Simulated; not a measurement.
Species: the titanium ion Ti+. Configuration: [Ar] 3d2 4s1.

All-electron calculation, scalar-relativistic Kohn-Sham, SCAN, spin-polarised, spherical densities, finite nucleus; open shells are filled with parallel spins first; meta-GGA in the generalised Kohn-Sham scheme; Fermi nuclear charge, rms radius 3.5921 fm. Program: a radial shooting solver on a logarithmic mesh with Libxc functionals.

Energy parts (eV):
| part | energy |
|---|---|
| total | -23229.021 |
| kinetic | 23425.821 |
| electron-nucleus | -55067.860 |
| Hartree | 9559.320 |
| exchange-correlation | -1146.303 |

Orbitals (lengths in bohr, moments of r in powers of bohr):
orbital  occ.  eigenvalue (eV)      <r>   <1/r>      <r^4>
1s up       1        -4896.451  0.06961   21.80  0.0001096
1s down     1        -4896.426  0.06961   21.80  0.0001096
2s up       1        -552.1491   0.3241   4.564    0.02727
2s down     1        -551.3667   0.3237   4.569    0.02711
2p up       3        -456.8819   0.2897   4.452    0.02215
2p down     3        -456.2747   0.2893   4.457    0.02199
3s up       1         -73.2342    1.007   1.392      2.217
3s down     1         -70.7800    1.009   1.389      2.220
3p up       3         -48.3329    1.087   1.260      3.412
3p down     3         -45.8889    1.084   1.260      3.317
3d up       2         -12.0687    1.524  0.8884      23.30
4s up       1         -11.2188    3.109  0.4173      183.9

The highest occupied level is 4s up at -11.219 eV. Spin moment in Bohr magnetons: 3. Summed over all electrons, <r^2> = 28.57 bohr^2, which gives a Langevin (diamagnetic) susceptibility term of -22.6 x 10^-6 cm^3/mol. For comparison, the ionisation energy in NIST's Atomic Spectra Database is 13.576 eV (measured). In exact Kohn-Sham theory the highest level is minus the ionisation energy, but local and semilocal functionals leave it too shallow, through self-interaction and a potential that decays too fast; potentials with the right tail come closer. The electron density at the nucleus is 8532 e/bohr^3 (large components only). The density falls to 0.001 e/bohr^3 at r = 4.17 bohr.

Empty levels of this run are not shown, since the potential may be unsettled where no density lies.

The calculation behind this took 0.21 s on one thread (processor not recorded).
